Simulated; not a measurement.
Results of a calculation; reference values are marked as such.
All-electron atom: the mendelevium ion Md2+ in [Rn] 5f12.75 6d0.25 (fractional occupations, a model configuration). Code: a radial shooting solver on a logarithmic mesh with Libxc functionals. Model: Dirac Kohn-Sham, BLYP, spin-unpolarised, spherical densities, finite nucleus; open shells fill j = l - 1/2 first; Fermi nuclear charge, rms radius 5.89 fm (estimated from 0.836 A^(1/3) + 0.57 fm).

Spin-orbit splittings of the eigenvalues, e(l+1/2) - e(l-1/2), with zeta = 2 splitting/(2l+1) and mean radii in bohr:

shell	occ.	splitting (eV)	zeta (eV)	<r> j=l-1/2	<r> j=l+1/2
2p	6	6160	4106	0.03877	0.05030
3p	6	1453	969.0	0.1188	0.1394
3d	10	277.1	110.8	0.1195	0.1254
4p	6	396.3	264.2	0.2712	0.3103
4d	10	69.95	27.98	0.3037	0.3148
4f	14	19.55	5.585	0.2971	0.3024
5p	6	103.6	69.09	0.5724	0.6545
5d	10	15.27	6.108	0.7139	0.7419
5f	12.75	2.174	0.6212	1.054	1.094
6p	6	15.78	10.52	1.368	1.651
6d	0.25	0.8138	0.3255	2.558	2.704
7p	0	1.837	1.225	3.774	4.344

Cost: the calculation behind this took 0.24 s on one thread (processor not recorded).
